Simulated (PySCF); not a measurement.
C3H11InO, singlet, geometry from GFN2-xTB (such geometries of metal compounds can be far from the true shape) (all electrons, no relativity), with bond 12-10 at 2.4 times its length.

The PySCF input:
```python
from pyscf import gto, scf, mcscf
import numpy

mol = gto.Mole()
mol.atom = '''
    In    0.14938554   -0.17393642   -0.12922164
    C     1.19828070    1.59081507   -1.03176719
    H     1.97843634    1.25918701   -1.71482775
    H     1.66921886    2.19124635   -0.25313973
    H     0.50699071    2.22061478   -1.59316691
    C     1.14868455   -1.39593890    1.44551686
    H     1.44731296   -0.74471896    2.26456646
    H     2.03686310   -1.88992505    1.05347380
    H     0.46710390   -2.15311491    1.82794255
    C    -1.75940722   -0.87677107   -1.07717312
    H    -2.25590899   -0.07074551   -1.61908159
    H    -3.39566115   -1.80790248    0.74087846
    H    -1.55626693   -1.67911751   -1.78427633
    O    -1.20083800    1.40371867    1.30218156
    H    -2.11751873    1.23747743    1.06163966
    H    -0.97358723    2.27834352    0.97147040
'''
mol.basis = 'sto-3g'
mol.verbose = 3
mol.build()

mf = scf.RHF(mol)
mf.kernel()
mc = mcscf.CASSCF(mf, 3, 4)
mc.fix_spin_(ss=0.0)
mc.kernel()
occ = numpy.linalg.eigvalsh(mc.fcisolver.make_rdm1(mc.ci, mc.ncas, mc.nelecas))[::-1]
ss = mc.fcisolver.spin_square(mc.ci, mc.ncas, mc.nelecas)[0]
print('natural occupations', occ.round(4), ' <S^2>', round(ss, 4))
```

Question: What SCF-reference Mulliken (on the basis functions themselves) charges in atom order does CASSCF(4,3)/STO-3G in PySCF give?

Answer: In1 0.80, C2 -0.36, H3 0.03, H4 0.02, H5 0.02, C6 -0.35, H7 0.03, H8 0.02, H9 0.03, C10 -0.23, H11 0.03, H12 -0.19, H13 0.03, O14 -0.35, H15 0.24, H16 0.24

Question: Estimate the nuclear repulsion energy that CASSCF(4,3)/STO-3G returns for this input.

Answer: 495.2615 Eh

Question: What is the computed SCF-reference HOMO-LUMO gap (CASSCF(4,3)/STO-3G)?

Answer: 7.84 eV

Question: What total energy does CASSCF(4,3)/STO-3G give?

Answer: -5875.1758 Eh

Question: Roughly what does it cost on one core?

Answer: around 19 core-seconds (rough).
